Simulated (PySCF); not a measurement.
Be(H)(SeH) (BeH2Se), SMILES [BeH][SeH]. Heavy atoms are numbered as in [BeH:1][SeH:3]. Hydrogens are named by the atom that carries them.

Geometry: PBE0-D3(BJ)/def2-TZVP.

The numbers are results of B3LYP/def2-TZVPD in PySCF, not measurements.

ESP charges are fitted to the potential on shells at 1.4 to 2.0 van der Waals radii. Atomic charges (e), one atom of each kind:

| atom | meta-Löwdin | IAO | ESP fit |
|---|---|---|---|
| Be1 (BeH) | 1.07 | 1.25 | [?] |
| H on Be1 | -0.47 | -0.55 | [?] |
| Se3 (SeH) | -0.67 | -0.76 | [?] |
| H on Se3 | 0.07 | 0.06 | [?] |

Task: Complete the blanks. (An estimate is asked for; the answer gives what the named calculation found.)

Result: 
- Be1 (BeH), ESP fit: 0.45
- H on Be1, ESP fit: -0.26
- Se3 (SeH), ESP fit: -0.29
- H on Se3, ESP fit: 0.10
